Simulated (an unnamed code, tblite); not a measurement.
Cost and result up the ladder for MnN tetraethynylporphyrin (C28H12MnN5) (46 atoms). The state is a singlet with charge 0. Geometry: r2SCAN-D4/def2-SVP.

```csv
atom,x (Å),y (Å),z (Å)
C1,-4.4504,3.0543,-2.8107
C2,-3.5562,2.4441,-2.2513
C3,-2.5116,1.7320,-1.5952
C4,-2.2100,2.0659,-0.2650
C5,-2.8869,3.1101,0.4531
C6,-2.3290,3.1478,1.6970
C7,-1.3189,2.1263,1.7211
N8,-1.2430,1.4735,0.5130
C9,-0.5187,1.8674,2.8456
C10,-0.7427,2.6319,4.0262
C11,-0.9369,3.2859,5.0359
C12,0.4986,0.8996,2.8587
C13,1.3460,0.6685,3.9957
C14,2.2062,-0.3286,3.6401
C15,1.8718,-0.6927,2.2910
N16,0.8321,0.0704,1.8133
C17,2.5511,-1.6927,1.5765
C18,3.5995,-2.3999,2.2317
C19,4.4961,-3.0052,2.7927
C20,2.2547,-2.0216,0.2438
C21,2.9797,-3.0160,-0.4976
C22,2.4209,-3.0545,-1.7412
C23,1.3622,-2.0832,-1.7419
N24,1.2714,-1.4460,-0.5264
C25,0.5555,-1.8307,-2.8632
C26,0.7800,-2.5928,-4.0454
C27,0.9715,-3.2439,-5.0574
C28,-0.4534,-0.8540,-2.8802
C29,-1.2490,-0.5692,-4.0422
C30,-2.1083,0.4288,-3.6871
C31,-1.8253,0.7395,-2.3132
N32,-0.8036,-0.0424,-1.8268
H33,-5.2401,3.5914,-3.3028
H34,-3.6806,3.7284,0.0388
H35,-2.5619,3.8043,2.5329
H36,-1.1093,3.8619,5.9263
H37,1.2808,1.2141,4.9348
H38,3.0043,-0.7845,4.2223
H39,5.2859,-3.5395,3.2877
H40,3.8115,-3.5954,-0.1023
H41,2.6914,-3.6726,-2.5948
H42,1.1391,-3.8191,-5.9492
H43,-1.1441,-1.0743,-5.0002
H44,-2.8663,0.9260,-4.2888
Mn45,-0.2442,-0.2529,0.1176
N46,-1.2200,-1.2605,0.5871
```

The unnamed code on 2 threads of AMD EPYC 7R13 on a shared host and a share (18 GiB) of an NVIDIA H100 80GB HBM3; xTB runs through tblite. Times are rough, summed over both states, and most runs start from the orbitals of an earlier one. No level here is sound enough to serve as a yardstick. The other state is a doublet.

The xTB rows come from tblite. Single mean-field runs in def2-SVP are fitted with def2-universal-jkfit. HOMO above LUMO, or a gap near zero within one spin, warns that the state may not be the lowest or that an electron is smeared out.

Run but left out: HF/def2-SVP (singlet: restricted singlet, unstable towards broken spin symmetry).

Raw xTB energies of ions are shifted by several eV.

```tsv
level	functions	wall time
GFN2-xTB	153	-
GFN1-xTB	165	-
PBE-D4/def2-SVP (with forces)	553	17 s
BLYP-D4/def2-SVP	553	21 s
PBE0-D4/def2-SVP	553	21 s
r2SCAN-D4/def2-SVP (with forces)	553	24 s
CAM-B3LYP-D4/def2-SVP	553	27 s
```

Task: Estimate what each level gives for the vertical IE (eV).

Result: 
| level | vertical IE (eV) | remarks |
| --- | --- | --- |
| GFN2-xTB | 11.42 | – |
| GFN1-xTB | 12.38 | – |
| PBE-D4/def2-SVP (with forces) | 6.63 | gap within one spin near zero (+1 doublet), restricted SCF unstable in HF (singlet) |
| BLYP-D4/def2-SVP | 6.46 | gap within one spin near zero (+1 doublet), restricted SCF unstable in HF (singlet) |
| PBE0-D4/def2-SVP | 6.86 | restricted SCF unstable in HF (singlet) |
| r2SCAN-D4/def2-SVP (with forces) | 6.76 | gap within one spin near zero (+1 doublet), restricted SCF unstable in HF (singlet) |
| CAM-B3LYP-D4/def2-SVP | 6.82 | restricted SCF unstable in HF (singlet), spin-contaminated (⟨S²⟩ 0.88) (+1 doublet) |
